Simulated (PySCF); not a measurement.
Someone meant to run SVWN5/3-21G (PySCF) on ethylenediamine (C2H8N2), singlet, geometry from GFN2-xTB.

Input for PySCF:
```python
from pyscf import gto, scf, dft

mol = gto.M(
    atom='''
N 
C  1 1.453357
C  2 1.528104 1 109.927058
N  3 1.453357 2 109.927058 1 173.163656
H  1 1.013896 2 110.345291 3 -178.347655
H  1 1.015222 5 107.735390 2 120.386064
H  2 1.104994 1 113.406166 5 59.509483
H  2 1.092167 7 107.820805 1 119.686540
H  3 1.092167 4 108.126712 2 118.345298
H  3 1.104994 9 107.820805 4 -122.976499
H  4 1.013896 3 110.345291 9 -60.002357
H  4 1.015222 11 107.735390 3 120.386063
''',
    basis='3-21g',
    verbose=4,
)

mf = dft.RKS(mol)
mf.xc = 'lda,vwn'
mf.max_cycle = 4
mf.kernel()
```

What the program printed (banner, timings and long lists left out):

```
ecp = {}

******** <class 'pyscf.dft.rks.RKS'> ********
method = RKS
initial guess = minao
damping factor = 0
level_shift factor = 0
DIIS = <class 'pyscf.scf.diis.CDIIS'>
diis_start_cycle = 1
diis_space = 8
diis_damp = 0
SCF conv_tol = 1e-09
SCF conv_tol_grad = None
SCF max_cycles = 4
direct_scf = True
direct_scf_tol = 1e-13
XC library pyscf.dft.libxc version 7.1.2
    S. Lehtola, C. Steigemann, M. J. T. Oliveira, and M. A. L. Marques,  SoftwareX 7, 1–5 (2018)
XC functionals = lda,vwn
    P. A. M. Dirac,  Math. Proc. Cambridge Philos. Soc. 26, 376 (1930)
    F. Bloch,  Z. Phys. 57, 545 (1929)
    S. H. Vosko, L. Wilk, and M. Nusair,  Can. J. Phys. 58, 1200 (1980)
radial grids:
    Treutler-Ahlrichs [JCP 102, 346 (1995); DOI:10.1063/1.469408] (M4) radial grids

becke partition: Becke, JCP 88, 2547 (1988); DOI:10.1063/1.454033
pruning grids: <function nwchem_prune>
grids dens level: 3
symmetrized grids: False
atomic radii adjust function: <function treutler_atomic_radii_adjust>
small_rho_cutoff = 0
Set gradient conv threshold to 3.16228e-05
Initial guess from minao.
tot grids = 134504
init E= -187.882208304036
  HOMO = -0.283638156749227  LUMO = 0.028787980405633  gap/eV = 8.50155
cycle= 1 E= -187.718867172341  delta_E= 0.163  |g|= 0.536  |ddm|= 3.03
  HOMO = -0.0473378960074227  LUMO = 0.118818779439617  gap/eV = 4.52135
cycle= 2 E= -187.631806634309  delta_E= 0.0871  |g|= 0.836  |ddm|= 1.65
  HOMO = -0.145773487608524  LUMO = 0.0778177877613513  gap/eV = 6.08423
cycle= 3 E= -187.790561441784  delta_E= -0.159  |g|= 0.0395  |ddm|= 0.945
  HOMO = -0.146221801876604  LUMO = 0.0778288958722277  gap/eV = 6.09673
cycle= 4 E= -187.790754944635  delta_E= -0.000194  |g|= 0.0297  |ddm|= 0.0751
SCF not converged.
SCF energy = -187.790754944635
```

Diagnose this run.

max_cycle is too small for the SCF. The run doesn't converge: `SCF not converged.`. Mend: leave the default of 50.
```diff
 mf.xc = 'lda,vwn'
-mf.max_cycle = 4
 mf.kernel()
```
The mended run converges to -187.79096 Eh.
